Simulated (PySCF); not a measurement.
PySCF input file for CH₃S, SMILES [CH2]S, multiplicity 2, M06-2X/def2-TZVPD. The structure is a stationary point at PBE0-D3(BJ)/def2-TZVP. The isomer is the one that the SMILES or the coordinates give; other isomers of the formula were not compared.

```python
import numpy as np
from pyscf import gto, scf, dft, lo
from pyscf.data import radii
from pyscf.prop.polarizability import uks as pol

mol = gto.M(
    atom='''
    C    -0.02228871   -1.12706048    0.00000000
    S     0.08895042    0.57652959    0.00000000
    H     0.90655361   -1.67626690   -0.00000000
    H    -0.97166768   -1.63746339    0.00000000
    H    -1.22436046    0.85161976   -0.00000000
    ''',
    basis='def2-TZVPD',
    charge=0,
    spin=1,
    max_memory=1600,
    verbose=4,
)
mf = dft.UKS(mol, xc='m06-2x').density_fit(auxbasis='def2-universal-jkfit')
mf.grids.level = 4
mf.conv_tol = 1e-10
mf.max_cycle = 100
mf.kernel()
fine, coarse = mf.grids, dft.Grids(mol).set(level=1).build(with_non0tab=True)
for _ in range(3):  # follow internal instabilities
    mf.grids = coarse
    mo, _, stable, _ = mf.stability(return_status=True, nroots=4)
    mf.grids = fine
    if stable:
        break
    mf.kernel(mf.make_rdm1(mo, mf.mo_occ))
mf.analyze()

# [left out here: the lines that compute and print the populations, bond orders and multipoles]
```

Output:

```
PySCF version 2.14.0

[INPUT] verbose = 4
[INPUT] num. atoms = 5
[INPUT] num. electrons = 25
[INPUT] charge = 0
[INPUT] spin (= nelec alpha-beta = 2S) = 1
[INPUT] symmetry False subgroup None
[INPUT] Mole.unit = angstrom
[INPUT] Symbol           X                Y                Z      unit          X                Y                Z       unit  Magmom
[INPUT]  1 C     -0.022288710000  -1.127060480000   0.000000000000 AA   -0.042119557570  -2.129835633021   0.000000000000 Bohr   0.0
[INPUT]  2 S      0.088950420000   0.576529590000   0.000000000000 AA    0.168091932465   1.089483027808   0.000000000000 Bohr   0.0
[INPUT]  3 H      0.906553610000  -1.676266900000   0.000000000000 AA    1.713138040136  -3.167685352674   0.000000000000 Bohr   0.0
[INPUT]  4 H     -0.971667680000  -1.637463390000   0.000000000000 AA   -1.836185799292  -3.094357346102   0.000000000000 Bohr   0.0
[INPUT]  5 H     -1.224360460000   0.851619760000   0.000000000000 AA   -2.313705947146   1.609328108668   0.000000000000 Bohr   0.0

nuclear repulsion = 50.9611354815155
number of shells = 44
number of NR pGTOs = 157
number of NR cGTOs = 110
basis = def2-TZVPD
ecp = {}


[settings echo left out]
init E= -438.099366235048
  alpha nocc = 13  HOMO = -0.141887447611424  LUMO = -0.0133521422789286
  beta  nocc = 12  HOMO = -0.359413139742038  LUMO = -0.141887447611424

WARN: HOMO -0.141887447611424 >= LUMO -0.141887447611424

cycle= 1 E= -438.011052260273  delta_E= 0.0883  |g|= 0.117  |ddm|= 1.08
  alpha nocc = 13  HOMO = -0.212234519166675  LUMO = 0.00559307116541271
  beta  nocc = 12  HOMO = -0.339236441031606  LUMO = -0.0213271841547709
  HOMO = -0.212234519167  LUMO = -0.0213271841548  gap/eV = 5.19485
cycle= 2 E= -438.019564055145  delta_E= -0.00851  |g|= 0.0654  |ddm|= 0.293
  alpha nocc = 13  HOMO = -0.230599582476444  LUMO = 0.00984436597644813
  beta  nocc = 12  HOMO = -0.349921712419629  LUMO = -0.0323779835078888
  HOMO = -0.230599582476  LUMO = -0.0323779835079  gap/eV = 5.39388
[...]
MO #102 energy= 3.65289837851395   | 3.68065659968734   occ= 0 | 0
MO #103 energy= 3.67506864860675   | 3.70180010052625   occ= 0 | 0
MO #104 energy= 4.19814454389477   | 4.22885966131018   occ= 0 | 0
MO #105 energy= 4.53339005181704   | 4.58188500076177   occ= 0 | 0
MO #106 energy= 9.01078697863252   | 9.02053646575063   occ= 0 | 0
MO #107 energy= 9.15202828851857   | 9.15397706725605   occ= 0 | 0
MO #108 energy= 9.401459469368     | 9.40149658253694   occ= 0 | 0
MO #109 energy= 19.9030255623954   | 19.9043038529656   occ= 0 | 0
MO #110 energy= 22.2941262410842   | 22.3042318998964   occ= 0 | 0

To work with the spin densities directly, `use mulliken_meta_spin()` only printing them here.

 ** Mulliken spin pop alpha/beta on meta-lowdin orthogonal AOs **
 ** Mulliken Spin Density (per AO)  **
spin_pop of  0 C 1s        0.00000
spin_pop of  0 C 2s        0.03416
spin_pop of  0 C 3s       -0.00041
spin_pop of  0 C 4s       -0.00004
spin_pop of  0 C 5s       -0.00001
spin_pop of  0 C 6s       -0.00001
spin_pop of  0 C 2px       0.02464
spin_pop of  0 C 2py       0.02623
spin_pop of  0 C 2pz       0.78360
spin_pop of  0 C 3px       0.00017
spin_pop of  0 C 3py       0.00017
spin_pop of  0 C 3pz       0.00908
spin_pop of  0 C 4px       0.00005
spin_pop of  0 C 4py       0.00006
spin_pop of  0 C 4pz       0.00003
spin_pop of  0 C 3dxy     -0.00004
spin_pop of  0 C 3dyz     -0.00089
spin_pop of  0 C 3dz^2    -0.00090
spin_pop of  0 C 3dxz      0.00000
spin_pop of  0 C 3dx2-y2   -0.00006
spin_pop of  0 C 4dxy      0.00005
spin_pop of  0 C 4dyz      0.00017
spin_pop of  0 C 4dz^2     0.00002
spin_pop of  0 C 4dxz      0.00000
spin_pop of  0 C 4dx2-y2   -0.00004
spin_pop of  0 C 5dxy      0.00002
spin_pop of  0 C 5dyz      0.00157
spin_pop of  0 C 5dz^2     0.00000
spin_pop of  0 C 5dxz     -0.00000
spin_pop of  0 C 5dx2-y2   -0.00001
spin_pop of  0 C 4f-3     -0.00001
spin_pop of  0 C 4f-2      0.00001
spin_pop of  0 C 4f-1      0.00001
spin_pop of  0 C 4f+0      0.00027
spin_pop of  0 C 4f+1      0.00003
spin_pop of  0 C 4f+2      0.00005
spin_pop of  0 C 4f+3     -0.00001
spin_pop of  1 S 1s       -0.00000
spin_pop of  1 S 2s        0.00000
spin_pop of  1 S 3s        0.00318
spin_pop of  1 S 4s        0.00001
spin_pop of  1 S 5s        0.00000
spin_pop of  1 S 6s        0.00001
spin_pop of  1 S 2px      -0.00000
spin_pop of  1 S 2py      -0.00000
spin_pop of  1 S 2pz       0.00001
spin_pop of  1 S 3px      -0.00001
spin_pop of  1 S 3py      -0.02370
spin_pop of  1 S 3pz       0.18375
spin_pop of  1 S 4px       0.00018
spin_pop of  1 S 4py      -0.00005
spin_pop of  1 S 4pz       0.00111
spin_pop of  1 S 5px      -0.00000
spin_pop of  1 S 5py       0.00003
spin_pop of  1 S 5pz       0.00035
spin_pop of  1 S 6px      -0.00001
spin_pop of  1 S 6py       0.00000
spin_pop of  1 S 6pz       0.00015
spin_pop of  1 S 7px      -0.00000
spin_pop of  1 S 7py       0.00000
spin_pop of  1 S 7pz       0.00002
spin_pop of  1 S 3dxy      0.00001
spin_pop of  1 S 3dyz      0.00841
spin_pop of  1 S 3dz^2     0.00026
spin_pop of  1 S 3dxz      0.00024
spin_pop of  1 S 3dx2-y2   -0.00031
spin_pop of  1 S 4dxy      0.00007
spin_pop of  1 S 4dyz      0.00104
spin_pop of  1 S 4dz^2     0.00002
spin_pop of  1 S 4dxz      0.00000
spin_pop of  1 S 4dx2-y2   -0.00008
spin_pop of  1 S 5dxy      0.00001
spin_pop of  1 S 5dyz      0.00199
spin_pop of  1 S 5dz^2     0.00005
spin_pop of  1 S 5dxz      0.00000
spin_pop of  1 S 5dx2-y2    0.00000
spin_pop of  1 S 4f-3     -0.00001
spin_pop of  1 S 4f-2      0.00001
spin_pop of  1 S 4f-1     -0.00004
spin_pop of  1 S 4f+0      0.00000
spin_pop of  1 S 4f+1     -0.00002
spin_pop of  1 S 4f+2      0.00002
spin_pop of  1 S 4f+3     -0.00000
spin_pop of  2 H 1s       -0.02901
spin_pop of  2 H 2s       -0.00010
spin_pop of  2 H 3s        0.00016
spin_pop of  2 H 2px      -0.00001
spin_pop of  2 H 2py       0.00001
spin_pop of  2 H 2pz       0.00233
spin_pop of  2 H 3px      -0.00001
spin_pop of  2 H 3py       0.00007
spin_pop of  2 H 3pz       0.00163
spin_pop of  3 H 1s       -0.02935
spin_pop of  3 H 2s       -0.00008
spin_pop of  3 H 3s        0.00016
spin_pop of  3 H 2px      -0.00001
spin_pop of  3 H 2py       0.00000
spin_pop of  3 H 2pz       0.00228
spin_pop of  3 H 3px      -0.00002
spin_pop of  3 H 3py       0.00006
spin_pop of  3 H 3pz       0.00149
spin_pop of  4 H 1s       -0.00562
spin_pop of  4 H 2s        0.00007
spin_pop of  4 H 3s        0.00001
spin_pop of  4 H 2px      -0.00005
spin_pop of  4 H 2py       0.00000
spin_pop of  4 H 2pz       0.00103
spin_pop of  4 H 3px      -0.00002
spin_pop of  4 H 3py       0.00003
spin_pop of  4 H 3pz       0.00023
 ** Mulliken Spin Density (per atom)  **
spin density of  0 C =      0.87798
spin density of  1 S =      0.17672
spin density of  2 H =     -0.02493
spin density of  3 H =     -0.02547
spin density of  4 H =     -0.00430
 ** Mulliken pop alpha/beta on meta-lowdin orthogonal AOs **
 ** Mulliken pop       alpha | beta **
pop of  0 C 1s        0.99997 | 0.99997
pop of  0 C 2s        0.56190 | 0.52774
pop of  0 C 3s        0.00154 | 0.00195
pop of  0 C 4s        0.00053 | 0.00057
pop of  0 C 5s        0.00006 | 0.00006
pop of  0 C 6s        0.00013 | 0.00014
pop of  0 C 2px       0.59269 | 0.56804
pop of  0 C 2py       0.51381 | 0.48758
pop of  0 C 2pz       0.96977 | 0.18617
pop of  0 C 3px       0.00130 | 0.00113
pop of  0 C 3py       0.00164 | 0.00147
pop of  0 C 3pz       0.00949 | 0.00041
pop of  0 C 4px       0.00039 | 0.00034
pop of  0 C 4py       0.00015 | 0.00009
pop of  0 C 4pz       0.00003 | 0.00000
pop of  0 C 3dxy      0.00021 | 0.00025
pop of  0 C 3dyz      0.00058 | 0.00147
pop of  0 C 3dz^2     0.00127 | 0.00218
pop of  0 C 3dxz      0.00000 | 0.00000
pop of  0 C 3dx2-y2    0.00153 | 0.00158
pop of  0 C 4dxy      0.00054 | 0.00049
pop of  0 C 4dyz      0.00021 | 0.00003
pop of  0 C 4dz^2     0.00014 | 0.00013
pop of  0 C 4dxz      0.00001 | 0.00001
pop of  0 C 4dx2-y2    0.00007 | 0.00010
pop of  0 C 5dxy      0.00028 | 0.00026
pop of  0 C 5dyz      0.00164 | 0.00007
pop of  0 C 5dz^2     0.00009 | 0.00008
pop of  0 C 5dxz      0.00002 | 0.00002
pop of  0 C 5dx2-y2    0.00007 | 0.00008
pop of  0 C 4f-3      0.00064 | 0.00064
pop of  0 C 4f-2      0.00001 | 0.00000
pop of  0 C 4f-1      0.00030 | 0.00028
pop of  0 C 4f+0      0.00045 | 0.00017
pop of  0 C 4f+1      0.00032 | 0.00029
pop of  0 C 4f+2      0.00008 | 0.00003
pop of  0 C 4f+3      0.00006 | 0.00007
pop of  1 S 1s        0.99999 | 0.99999
pop of  1 S 2s        0.99986 | 0.99986
pop of  1 S 3s        0.83264 | 0.82946
pop of  1 S 4s        0.00216 | 0.00214
pop of  1 S 5s        0.00028 | 0.00028
pop of  1 S 6s        0.00014 | 0.00013
pop of  1 S 2px       0.99997 | 0.99997
pop of  1 S 2py       0.99997 | 0.99997
pop of  1 S 2pz       0.99999 | 0.99998
pop of  1 S 3px       0.63793 | 0.63794
pop of  1 S 3py       0.54353 | 0.56722
pop of  1 S 3pz       0.98999 | 0.80624
pop of  1 S 4px       0.00385 | 0.00367
pop of  1 S 4py       0.00345 | 0.00350
pop of  1 S 4pz       0.00116 | 0.00005
pop of  1 S 5px       0.00004 | 0.00004
pop of  1 S 5py       0.00059 | 0.00056
pop of  1 S 5pz       0.00036 | 0.00000
pop of  1 S 6px       0.00003 | 0.00004
pop of  1 S 6py       0.00007 | 0.00007
pop of  1 S 6pz       0.00019 | 0.00004
pop of  1 S 7px       0.00001 | 0.00001
pop of  1 S 7py       0.00002 | 0.00002
pop of  1 S 7pz       0.00002 | 0.00001
pop of  1 S 3dxy      0.00157 | 0.00157
pop of  1 S 3dyz      0.01175 | 0.00335
pop of  1 S 3dz^2     0.00416 | 0.00390
pop of  1 S 3dxz      0.00109 | 0.00085
pop of  1 S 3dx2-y2    0.00617 | 0.00648
pop of  1 S 4dxy      0.00055 | 0.00048
pop of  1 S 4dyz      0.00104 | 0.00000
pop of  1 S 4dz^2     0.00006 | 0.00004
pop of  1 S 4dxz      0.00005 | 0.00005
pop of  1 S 4dx2-y2    0.00038 | 0.00046
pop of  1 S 5dxy      0.00004 | 0.00003
pop of  1 S 5dyz      0.00200 | 0.00001
pop of  1 S 5dz^2     0.00015 | 0.00009
pop of  1 S 5dxz      0.00001 | 0.00000
pop of  1 S 5dx2-y2    0.00026 | 0.00026
pop of  1 S 4f-3      0.00020 | 0.00021
pop of  1 S 4f-2      0.00002 | 0.00000
pop of  1 S 4f-1      0.00012 | 0.00016
pop of  1 S 4f+0      0.00023 | 0.00023
pop of  1 S 4f+1      0.00021 | 0.00023
pop of  1 S 4f+2      0.00002 | 0.00000
pop of  1 S 4f+3      0.00004 | 0.00004
pop of  2 H 1s        0.41026 | 0.43927
pop of  2 H 2s        0.00237 | 0.00247
pop of  2 H 3s        0.00148 | 0.00131
pop of  2 H 2px       0.00033 | 0.00034
pop of  2 H 2py       0.00039 | 0.00038
pop of  2 H 2pz       0.00237 | 0.00004
pop of  2 H 3px       0.00031 | 0.00032
pop of  2 H 3py       0.00035 | 0.00029
pop of  2 H 3pz       0.00168 | 0.00005
pop of  3 H 1s        0.41240 | 0.44176
pop of  3 H 2s        0.00229 | 0.00237
pop of  3 H 3s        0.00150 | 0.00134
pop of  3 H 2px       0.00034 | 0.00035
pop of  3 H 2py       0.00035 | 0.00034
pop of  3 H 2pz       0.00232 | 0.00004
pop of  3 H 3px       0.00023 | 0.00025
pop of  3 H 3py       0.00032 | 0.00026
pop of  3 H 3pz       0.00156 | 0.00007
pop of  4 H 1s        0.44115 | 0.44677
pop of  4 H 2s        0.00428 | 0.00421
pop of  4 H 3s        0.00066 | 0.00065
pop of  4 H 2px       0.00175 | 0.00179
pop of  4 H 2py       0.00032 | 0.00032
pop of  4 H 2pz       0.00160 | 0.00057
pop of  4 H 3px       0.00046 | 0.00047
pop of  4 H 3py       0.00040 | 0.00037
pop of  4 H 3pz       0.00026 | 0.00002
In total            13.00000 | 12.00000
 [note: PySCF takes these on meta-Lowdin orbitals]
 ** Mulliken atomic charges   ( Nelec_alpha | Nelec_beta ) **
charge of  0C =     -0.44582  (     3.66190      2.78392 )
charge of  1S =      0.08397  (     8.04637      7.86966 )
charge of  2H =      0.13599  (     0.41954      0.44447 )
charge of  3H =      0.13192  (     0.42131      0.44677 )
charge of  4H =      0.09394  (     0.45088      0.45518 )
Dipole moment(X, Y, Z, Debye): -0.82535, -0.31732,  0.00000
Mulliken charges [-0.5102 -0.1634  0.2575  0.2663  0.1498] spin [ 1.0212e+00  1.8660e-01 -1.0450e-01 -1.0270e-01 -6.0000e-04]
lowdin charges [-0.4992  0.6578 -0.0157 -0.0077 -0.1352] spin [0.6676 0.2641 0.0305 0.0314 0.0063]
meta_lowdin charges [-0.4458  0.084   0.136   0.1319  0.0939] spin [ 0.878   0.1767 -0.0249 -0.0255 -0.0043]
bond order C1-S2: Mayer 1.204, Wiberg (Lowdin) 2.268
bond order C1-H3: Mayer 0.904, Wiberg (Lowdin) 1.045
bond order S2-H3: Mayer 0.001, Wiberg (Lowdin) 0.224
bond order C1-H4: Mayer 0.885, Wiberg (Lowdin) 1.033
bond order S2-H4: Mayer 0.004, Wiberg (Lowdin) 0.211
bond order H3-H4: Mayer 0.015, Wiberg (Lowdin) 0.138
bond order C1-H5: Mayer -0.003, Wiberg (Lowdin) 0.267
bond order S2-H5: Mayer 1.006, Wiberg (Lowdin) 1.265
dipole / D [-0.8254 -0.3173  0.    ] traceless quadrupole (Buckingham) / D A [[ 3.3733 -1.8028  0.    ]
 [-1.8028  1.1166  0.    ]
 [ 0.      0.     -4.4899]]
ESP charges [-0.6193 -0.1031  0.2909  0.2363  0.1953]
Isotropic polarizability 36.6230259982
Polarizability anisotropy 14.4189610395
```

The calculation finished and met its thresholds.

Cost: around 80 core-seconds (rough).
